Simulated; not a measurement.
Charge is removed step by step from the 7s level of the uranium ion U+, starting from [Rn] 5f3 7s2. Method: scalar-relativistic Kohn-Sham, BLYP, spin-unpolarised, spherical densities, point nucleus; computed with a radial shooting solver on a logarithmic mesh with Libxc functionals.

| removed (e) | E - E(0) (eV) | eigenvalue (eV) | E minus straight line (eV) |
|---|---|---|---|
| 0 | 0.000 | -9.824 | 0.000 |
| 0.125 | 1.272 | -10.537 | -0.320 |
| 0.25 | 2.633 | -11.259 | -0.551 |
| 0.375 | 4.086 | -11.988 | -0.691 |
| 0.5 | 5.629 | -12.725 | -0.740 |
| 0.625 | 7.266 | -13.469 | -0.696 |
| 0.75 | 8.995 | -14.220 | -0.559 |
| 0.875 | 10.819 | -14.978 | -0.327 |
| 1 | 12.739 | -15.743 | 0.000 |

Removing the whole electron costs 12.739 eV by Delta-SCF, against 9.824 eV from minus the eigenvalue at the starting occupation. Slater's transition state (half an electron removed) gives 12.725 eV. Integrating minus the eigenvalue over the occupation (Janak's theorem) gives 12.745 eV. In this scalar-relativistic scheme the density is built from large components alone, so the theorem holds only approximately. The mean slope of the eigenvalue, de/dn, is 5.92 eV per electron.

Timing: 9 timed runs behind this took 0.18 to 0.2 s of wall time each (median 0.19 s), on one thread (processor not recorded).
